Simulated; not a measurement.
All-electron atom: Lv in [Rn] 5f14 6d10 7s2 7p4 (a chosen configuration; the ground configuration is not known).

Calculated with a radial shooting solver on a logarithmic mesh with Libxc functionals: scalar-relativistic Kohn-Sham, PBE, spin-polarised, spherical densities, finite nucleus; open shells are filled with parallel spins first (spin-orbit coupling, left out, can overturn this in heavy ions); Fermi nuclear charge, rms radius 6.12 fm (estimated from 0.836 A^(1/3) + 0.57 fm).

Energy parts (eV):
| part | energy |
|---|---|
| total | -1405337.32 |
| kinetic | 1924255.27 |
| electron-nucleus | -3802438.54 |
| Hartree | 492736.15 |
| exchange-correlation | -19890.19 |

Orbitals (lengths in bohr, moments of r in powers of bohr):
| orbital | occ. | eigenvalue (eV) | <1/r> | <r^2> |
|---|---|---|---|---|
| 1s up | 1 | -211997.0 | 206.4 | 0.0001233 |
| 1s down | 1 | -211996.9 | 206.4 | 0.0001233 |
| 2s up | 1 | -43963.45 | 48.67 | 0.001784 |
| 2s down | 1 | -43963.44 | 48.67 | 0.001784 |
| 2p up | 3 | -32115.59 | 32.97 | 0.001944 |
| 2p down | 3 | -32115.58 | 32.97 | 0.001944 |
| 3s up | 1 | -11894.84 | 17.13 | 0.01171 |
| 3s down | 1 | -11894.83 | 17.13 | 0.01171 |
| 3p up | 3 | -8750.846 | 12.93 | 0.01456 |
| 3p down | 3 | -8750.835 | 12.93 | 0.01456 |
| 3d up | 5 | -6985.574 | 11.54 | 0.01255 |
| 3d down | 5 | -6985.565 | 11.54 | 0.01255 |
| 4s up | 1 | -3467.784 | 7.454 | 0.05225 |
| 4s down | 1 | -3467.771 | 7.454 | 0.05225 |
| 4p up | 3 | -2452.390 | 5.903 | 0.06798 |
| 4p down | 3 | -2452.376 | 5.903 | 0.06798 |
| 4d up | 5 | -1782.015 | 5.256 | 0.07352 |
| 4d down | 5 | -1782.001 | 5.256 | 0.07352 |
| 4f up | 7 | -1178.858 | 4.881 | 0.06583 |
| 4f down | 7 | -1178.844 | 4.881 | 0.06582 |
| 5s up | 1 | -938.7224 | 3.544 | 0.1988 |
| 5s down | 1 | -938.6961 | 3.544 | 0.1988 |
| 5p up | 3 | -597.6608 | 2.843 | 0.2723 |
| 5p down | 3 | -597.6372 | 2.843 | 0.2723 |
| 5d up | 5 | -349.9403 | 2.435 | 0.3458 |
| 5d down | 5 | -349.9105 | 2.435 | 0.3458 |
| 5f up | 7 | -125.8007 | 2.020 | 0.4729 |
| 5f down | 7 | -125.7596 | 2.020 | 0.4729 |
| 6s up | 1 | -190.9283 | 1.650 | 0.7872 |
| 6s down | 1 | -190.8597 | 1.650 | 0.7873 |
| 6p up | 3 | -94.3384 | 1.263 | 1.231 |
| 6p down | 3 | -94.2796 | 1.263 | 1.230 |
| 6d up | 5 | -26.4338 | 0.9198 | 2.264 |
| 6d down | 5 | -26.2054 | 0.9250 | 2.230 |
| 7s up | 1 | -21.7532 | 0.6565 | 4.330 |
| 7s down | 1 | -21.0188 | 0.6643 | 4.249 |
| 7p up | 3 | -5.6509 | 0.4156 | 10.44 |
| 7p down | 1 | -4.5548 | 0.4114 | 10.93 |

The highest occupied level is 7p down at -4.555 eV. Summed over all electrons, <r^2> = 96.78 bohr^2, which gives a Langevin (diamagnetic) susceptibility term of -76.6 x 10^-6 cm^3/mol. The density falls to 0.001 e/bohr^3 at r = 4.90 bohr. The spin density at the nucleus is -126.9 e/bohr^3 (1s -4.0, 2s 2.0, 3s 1.2, 4s 0.3, 5s 1.1, 6s 1.3, 7s -128.7). Spin moment in Bohr magnetons: 2.

Timing: the run behind this took 0.51 s of wall time on one thread (processor not recorded).
